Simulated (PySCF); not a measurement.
Calculation: PBE-D3(BJ)/def2-TZVP // B3LYP-D3(BJ)/def2-TZVP (PySCF). Isolated molecules, 0 K electronic values unless said otherwise. One relaxed conformer stands for a flexible species; it need not be the lowest. Excitations are Tamm–Dancoff values on a coarser integration grid. The basis has no diffuse functions, so Rydberg states are missing or too high.

Reference species (SMILES): `C=C/C=C/C` (C–C–C–C torsion 180°) (neutral, multiplicity 1).

```
Quantity                                      Result
-------------------------------------------  -------
brightest of the four lowest singlets (TDA)  6.01 eV
T1 excitation (TDA)                          3.20 eV
HOMO–LUMO gap                                3.95 eV
```

Changed species: `C1(C)CC=1C`.

Question: Predict the effect on the brightest of the four lowest singlets (TDA), T1 excitation (TDA) and HOMO–LUMO gap.

Answer: the brightest of the four lowest singlets (TDA) goes up by 0.60 eV, to 6.61 eV; the T1 excitation (TDA) rises by 1.17 eV, to 4.37 eV; the HOMO–LUMO gap rises by 1.29 eV, to 5.24 eV.
